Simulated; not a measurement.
Reaction (isomerisation): `C[O][Mg][CH3]` → `C[CH2][Mg][OH]`

Gas-phase electronic energies from the program, PBE0-D4/def2-TZVP geometries. CBS: MP2 limit from def2 TZ/QZ plus the TZ coupled-cluster correction, frozen cores. DFT in def2-TZVPP. For Mg outer-core shells are correlated without core-valence functions, which leaves a few kJ/mol of doubt a bond. One conformer a species, not always the lowest.

```tsv
level	ΔE (eV)
BLYP-D4	-0.27
PBE0-D4	-0.33
r2SCANh-D4	-0.31
BHLYP-D4	-0.28
PBE	-0.30
RPA@PBE/def2-TZVPP	-0.30
MP2/def2-QZVPP	-0.40
HF/CBS(def2)	-0.21
```

Problem. What does CCSD(T)/CBS give? (Best estimate.)

Solution. The calculation gave: -0.36 eV. The listed levels differ from it by 0.09, 0.03, 0.05, 0.08, 0.06, 0.06, -0.04, 0.15 eV.

Largest T1 diagnostic among the species: 0.010.

In def2-TZVPP, CCSD(T) changes the Hartree–Fock value by −0.12 eV (the triples alone add −0.01 eV) and MP2 changes it by −0.18 eV. At CCSD(T), def2-SVP lies +0.12 eV from the extrapolated value and def2-TZVPP +0.01 eV.

CCSD(T)/CBS has its own doubt, a few kJ/mol and more with outer-core shells, so smaller differences from it don't rank the levels.

Wall times of runs on species here (10 atoms): BLYP-D4/def2-TZVPP single point (2 runs), 1.4 to 2.5 s each; CCSD(T)/def2-TZVPP single point (2 runs), 74 s to 2.7 min each. They ran on 2 to 4 threads of Arm Neoverse V1 (where recorded). Some hosts were shared, so the times are rough. The program was a development build.
